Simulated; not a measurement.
A set of 12 reactions (redistribution), with CCSD(T)/CBS values in kJ/mol:

```
                                                                                                             reaction      ΔE
                                          `C[CH]([AlH2])[GeH3]` + `F[SiH]1BO1` → `[GeH3][SiH]1BO1` + `C[CH](F)[AlH2]`   211.9
                          `O[SiH](F)[SiH3]` + `C[SiH2][Al]([CH3])[Cl]` → `[CH3][Al]([SiH3])[Cl]` + `C[SiH2][SiH](O)F`    -5.2
                                     `C[SiH2][AlH][SnH3]` + `O=C[SiH](O)O` → `O=C[SiH](O)[SnH3]` + `C[SiH2][AlH][OH]`     9.4
                                    `F[CH2][GaH][SnH3]` + `C[SiH2][AlH][F]` → `F[CH2][GaH][F]` + `C[SiH2][AlH][SnH3]`   100.7
                                              `B[SiH](F)C=C` + `F[SiH2]NC[SiH3]` → `C=C[SiH](F)N[SiH2]F` + `BC[SiH3]`  -227.6
                    `[NH2][Zr]([F])([Cl])[Cl]` + `C[N](C)[Mg][NH2]` → `C[N](C)[Zr]([NH2])([F])[Cl]` + `[NH2][Mg][Cl]`   -72.7
                                         `FB(Cl)O[SiH3]` + `[OH][Ga]([OH])[F]` → `OB(F)O[SiH3]` + `[OH][Ga]([F])[Cl]`  -104.9
`[NH]=[Mo](=[NH])([F])[Cl]` + `[NH]=[V]([NH2])([OH])[OH]` → `[NH]=[Mo](=[NH])([NH2])[Cl]` + `[NH]=[V]([OH])([OH])[F]`   -26.8
                                           `O[SiH](F)N[SiH3]` + `CO[SiH](C)O` → `C[Si@H](O)O[Si@@H](O)F` + `CN[SiH3]`   -77.0
                                  `N[SiH](O)Br` + `CC[N](C)[Al]([Cl])[Cl]` → `CC[Si](N)(O)Br` + `C[NH][Al]([Cl])[Cl]`   -65.6
                                            `C[SiH](O)C(N)=O` + `BO[Si](C)(O)O` → `C[SiH](O)O[Si](C)(O)O` + `BC(N)=O`   -12.9
                              `C[Si](F)(F)[GeH3]` + `O=C=N[Si](F)(Cl)Cl` → `F[Si](Cl)(Cl)[GeH3]` + `C[Si](F)(F)N=C=O`   -22.2
```

Calculated with an electronic-structure code (gas phase, PBE0-D4/def2-TZVP geometries, no zero-point term in ΔE). CCSD(T)/CBS is the MP2 limit (def2-TZVPP, def2-QZVPP) plus CCSD(T) − MP2 in def2-TZVPP, frozen cores. This one scheme is used for every species. Functionals use def2-TZVPP. B3LYP here is the variant with VWN-RPA as its local correlation; programs differ in this. def2 core potentials past Kr. For Br, Ga, Ge, Mg, Mo, Sn, V, Zr outer-core shells are correlated without core-valence functions, which leaves a few kJ/mol of doubt a bond. Scalar relativity is left out up to krypton. Each species was taken in one conformer, which may not be the lowest. Close contacts that the SMILES don't draw, and that count in the energies: O···B 1.68 Å in `BC(N)=O`.

(1) Give the mean, mean absolute and largest difference (level minus CCSD(T)/CBS, kJ/mol) for: PBE-D4, ωB97M-V, B2PLYP, PBE, r2SCAN, B3LYP, HF/def2-TZVPP, MP2/def2-TZVPP, CCSD/def2-TZVPP, CCSD(T)/def2-TZVPP, HF/def2-QZVPP, SCS-MP2/def2-QZVPP, HF/CBS(def2), MP2/CBS(def2). (Estimate.)

The largest T1 diagnostic in the set is 0.030, for `[NH]=[V]([NH2])([OH])[OH]` (customary mark 0.02).

CCSD(T)/CBS is a level of theory with its own doubt, and the functionals carry their triple-zeta basis error, so these figures describe this set and don't rank the functionals.

Results:

(1) The program gave:
```
             level  mean  mean absolute  largest
            PBE-D4  -2.5            8.1    -34.6
           ωB97M-V  -2.1            2.5     -9.9
            B2PLYP  -0.9            2.4    -10.4
               PBE  -2.0            8.8    -38.1
            r2SCAN  -3.4            4.0    -17.5
             B3LYP  -1.3            5.7    -25.8
     HF/def2-TZVPP  -1.5            5.0    -21.2
    MP2/def2-TZVPP  -0.6            4.2     15.4
   CCSD/def2-TZVPP  -0.9            1.8     -5.0
CCSD(T)/def2-TZVPP  -0.7            1.8     -5.2
     HF/def2-QZVPP  -1.4            4.6    -20.3
SCS-MP2/def2-QZVPP   0.4            2.3     10.5
      HF/CBS(def2)  -1.3            4.5    -20.2
     MP2/CBS(def2)   0.1            4.2     17.9
```

Wall times of runs on species here (5 to 18 atoms): PBE-D4/def2-TZVPP single point (47 runs), 0.8 to 16 s each on 2 to 4 threads, plus one NVIDIA H100 GPU for 9 of the runs; B97M-V/def2-TZVPP single point (32 runs), 2.3 to 28 s each on 2 to 4 threads, plus one NVIDIA H100 GPU for 2 of the runs; wB97M-V/def2-TZVPP single point (47 runs), 2.8 to 25 s each on 2 to 4 threads, plus one NVIDIA H100 GPU for 9 of the runs; MP2/def2-QZVPP single point (46 runs), 4.2 to 46 s each on 2 to 4 threads, plus one NVIDIA H100 GPU for 11 of the runs; PBE0-D4/def2-TZVP relaxation (47 runs), 6 s to 7.6 min each on 2 to 4 threads, plus one NVIDIA H100 GPU for 10 of the runs; PBE0-D4/def2-TZVP vibrational analysis (30 runs), 25 s to 7.5 min each on 2 to 4 threads. They ran on various AMD EPYC, Arm Neoverse and Intel Xeon processors (where recorded). Some hosts and some GPUs were shared with other jobs. The program was a development build.
